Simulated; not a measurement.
# One elementary step

Start structure (CH9BN2, closed shell), relaxed at PBE0-D4/def2-TZVP:

```xyz
13
angstrom
B -0.4718 -0.7144 0.7173
N 0.4490 -1.6471 0.0006
H -1.6071 -0.6547 0.2751
H -0.4334 -0.7878 1.9344
H 1.0703 0.8312 0.7706
N 0.1109 0.8282 0.4359
C 0.0778 1.2206 -0.9764
H 0.0518 -2.1731 -0.7611
H 0.9782 -2.2774 0.5814
H -0.4130 1.4834 1.0080
H -0.9608 1.2357 -1.3049
H 0.6137 0.4570 -1.5388
H 0.5344 2.1983 -1.1421
```

The step: BNH₄ ([BH2][NH2]) + CH₅N ([CH3][NH2]) → CH₆BN ([BH2][NH][CH3]) + NH₃ (still joined by a long B–N bond); bonds formed: N2–H5; dative contacts that become bonds: B1–N6; bonds broken: H5–N6; bonds weakened to dative contacts: B1–N2. Program: an electronic-structure code. Basis: def2-TZVPP and def2-QZVPP. Cores are frozen in the correlated methods. Extrapolation: Hartree–Fock as exp(−7.88 √X), correlation as X^−2.97. Energies below are by CCSD(T) at an estimated basis limit (MP2 extrapolated from triple and quadruple zeta, plus CCSD(T) − MP2 in triple zeta).

Task: What are the electronic barrier and the energy of the step, from the start structure to the end structure? (An estimate is asked for; the value comes from the calculation.)

Result: The calculation gives: Barrier 0.947 eV; step energy 0.198 eV (uphill); reverse barrier, their difference, 0.748 eV. Barrier and step energy count from the start structure, the reverse barrier from the end structure.

The saddle point: One imaginary mode of 1441i cm⁻¹.
```tsv
pair	start (Å)	saddle (Å)	end (Å)
B1–N6	1.67	1.59	1.49
N2–H5	2.67	1.28	1.02
B1–N2	1.49	1.60	1.69
H5–N6	1.02	1.33	2.70
```

Zero-point energy (harmonic, PBE0-D4): ZPE is 3.195 eV at the start and 3.054 eV at the saddle, so the barrier goes from 0.947 to 0.805 eV.

No T1 diagnostic of these runs exceeds 0.010.

Labels in which every atom is bracketed show which atoms are joined, not bond orders.

For scale, one of the runs: CCSD(T)/def2-TZVPP, 250 basis functions, launched by `dft run in.yaml --threads 4 --pin off --events-out ev --progress --plain --max-ram 9574MiB`. Time: 120 s of wall clock on 4 CPU threads of an Arm Neoverse V1; the host was shared. Peak host memory: 5.6 GiB.
